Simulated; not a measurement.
Os2+, configuration [Xe] 4f14 5d6. Calculated with a radial shooting solver on a logarithmic mesh with Libxc functionals: scalar-relativistic Kohn-Sham, r2SCAN, spin-unpolarised, spherical densities, finite nucleus; meta-GGA in the generalised Kohn-Sham scheme; Fermi nuclear charge, rms radius 5.4126 fm.

Unscreened Slater integrals over Kohn-Sham orbitals (hartree).

\begin{tabular}{lr}
integral & value \\ \hline
F0(5d,5d) & 0.53780 \\
F2(5d,5d) & 0.27720 \\
F4(5d,5d) & 0.18241 \\
F0(5d,5p) & 0.62200 \\
F2(5d,5p) & 0.30167 \\
G1(5d,5p) & 0.35824 \\
G3(5d,5p) & 0.22081 \\
F0(5d,4f) & 0.69983 \\
F2(5d,4f) & 0.15856 \\
F4(5d,4f) & 0.073467 \\
G1(5d,4f) & 0.055471 \\
G3(5d,4f) & 0.050215 \\
G5(5d,4f) & 0.039631 \\
F0(5d,5s) & 0.64657 \\
G2(5d,5s) & 0.22938 \\
F0(5p,5p) & 0.76941 \\
F2(5p,5p) & 0.41473 \\
F0(5p,4f) & 0.94564 \\
F2(5p,4f) & 0.29658 \\
G2(5p,4f) & 0.12175 \\
G4(5p,4f) & 0.10029 \\
F0(5p,5s) & 0.82180 \\
G1(5p,5s) & 0.54826 \\
F0(4f,4f) & 1.6518 \\
F2(4f,4f) & 0.80903 \\
F4(4f,4f) & 0.51272 \\
F6(4f,4f) & 0.37038 \\
F0(4f,5s) & 1.0646 \\
G3(4f,5s) & 0.15621 \\
F0(5s,5s) & 0.88998 \\
\end{tabular}

Derived for the open shells (J is the average intra-shell exchange parameter used in DFT+U). 5d: Racah B = F2/49 - 5 F4/441 = 0.003589 hartree, C = 35 F4/441 = 0.01448 hartree, C/B = 4.03, F4/F2 = 0.658, J = (F2 + F4)/14 = 0.03283 hartree.

The calculation behind this took 0.14 s on one thread (processor not recorded).
